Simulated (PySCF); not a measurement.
BF₂, SMILES F[B]F (connectivity only; charge and spin as stated), charge +1, multiplicity 1. Atoms are numbered in the order given.

```xyz
3

F      0.0000     0.0000     1.2321
B      0.0000     0.0000     0.0000
F      0.0000     0.0000    -1.2321
```
Charge +1, spin multiplicity 1.

Geometry: ωB97X-D3(BJ)/def2-TZVP. The spin state was assumed, not searched. The isomer is the one that the SMILES or the coordinates give; other isomers of the formula were not compared.

Level of theory: PySCF with B3LYP/def2-TZVPD.

Mulliken values depend strongly on the basis, most of all with diffuse functions as here. ESP charges are fitted to the potential on shells at 1.4 to 2.0 van der Waals radii. Atomic charges (e):

| atom | IAO | ESP fit | Mulliken | meta-Löwdin |
|---|---|---|---|---|
| F1 | -0.12 | -0.01 | 0.02 | -0.07 |
| B2 | 1.24 | 1.02 | 0.96 | 1.14 |
| F3 | -0.12 | -0.01 | 0.02 | -0.07 |
